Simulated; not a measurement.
The numbers below are computed, except where a source is named.
Problem. Species: Fr4+. Configuration: [Hg] 6p3. Level of theory: scalar-relativistic Kohn-Sham, Wu-Cohen GGA, spin-unpolarised, spherical densities, point nucleus (a radial shooting solver on a logarithmic mesh with Libxc functionals). Some entries of the table are withheld. Estimate them.

| orbital | occ. | eigenvalue (Ry) | <r> (bohr) | r(max) (bohr) |
|---|---|---|---|---|
| 1s | 2 | -7456.715 | (1) | 0.008943 |
| 2s | 2 | -1366.551 | 0.06218 | 0.05250 |
| 2p | 6 | -1155.199 | 0.05719 | 0.04426 |
| 3s | 2 | -339.3466 | 0.1604 | 0.1482 |
| 3p | 6 | -279.8102 | 0.1635 | 0.1497 |
| 3d | 10 | -223.7971 | 0.1484 | 0.1221 |
| 4s | 2 | -84.36633 | 0.3501 | 0.3315 |
| 4p | 6 | -64.88685 | 0.3751 | 0.3519 |
| 4d | 10 | -43.82166 | 0.3914 | (2) |
| 4f | 14 | -20.95469 | 0.3971 | 0.3141 |
| 5s | 2 | -19.28404 | 0.7490 | 0.7033 |
| 5p | 6 | -13.52221 | 0.8462 | 0.7820 |
| 5d | 10 | -7.18336 | 1.026 | 0.9056 |
| 6s | 2 | -4.86042 | 1.679 | 1.547 |
| 6p | 3 | -3.48829 | 2.005 | 1.834 |
| 5f | 0 | -1.99539 | 1.877 | 1.441 |
| 7s | 0 | -1.94191 | 3.427 | 3.312 |

Solution. 
(1) 1s <r> (bohr): 0.01479
(2) 4d r(max) (bohr): 0.3561

Timing: the calculation behind this needed 0.18 s on one thread (processor not recorded).
